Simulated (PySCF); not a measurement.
## Highest orbital energy against ionisation energy along the 6p block

Calculated with PySCF 2.14, no spin-orbit coupling. Each cell gives −ε(HOMO) / ΔSCF in eV; NIST values include spin-orbit coupling, (s) semi-empirical, (t) theoretical.

```
                                                                                species              UHF              LDA              PBE             PBE0           r2SCAN  NIST (lowest levels)
Tl²⁺ (aug-cc-pVTZ-PP with one added diffuse shell each of d, f type with ECP60MDF, ECP)  28.410 / 28.157  26.158 / 30.769  25.745 / 30.304  26.633 / 29.954  26.014 / 30.120                29.852
Pb²⁺ (aug-cc-pVTZ-PP with one added diffuse shell each of d, f type with ECP60MDF, ECP)  30.103 / 29.771  27.839 / 32.614  27.387 / 32.102  28.330 / 31.754  27.578 / 31.847                31.937
Bi²⁺ (aug-cc-pVTZ-PP with one added diffuse shell each of d, f type with ECP60MDF, ECP)  23.311 / 23.042  19.713 / 23.883  19.580 / 23.633  20.689 / 23.660  19.924 / 23.727                25.571
Po²⁺ (aug-cc-pVTZ-PP with one added diffuse shell each of d, f type with ECP60MDF, ECP)  25.944 / 25.601  21.934 / 26.366  21.812 / 26.119  23.037 / 26.185  22.222 / 26.274        27.3 ± 0.7 (s)
At²⁺ (aug-cc-pVTZ-PP with one added diffuse shell each of d, f type with ECP60MDF, ECP)  28.644 / 28.232  24.168 / 28.852  24.067 / 28.626  25.418 / 28.743  24.569 / 28.881      26.58 ± 0.05 (s)
Rn²⁺ (aug-cc-pVTZ-PP with one added diffuse shell each of d, f type with ECP60MDF, ECP)  28.140 / 27.523  24.389 / 29.034  24.167 / 28.665  25.429 / 28.671  24.444 / 28.596          29.4 ± 1 (s)
```

How far is −ε(HOMO) from ΔSCF on average for each method, and why?

UHF 0.37 eV; LDA -4.55 eV; PBE -4.45 eV; PBE0 -3.24 eV; r2SCAN -4.12 eV. Hartree-Fock orbital energies lack relaxation and so exceed the ΔSCF value; semilocal functionals have convex E(N) from self-interaction, so their HOMO lies far too high; exact exchange moves hybrids part of the way back.
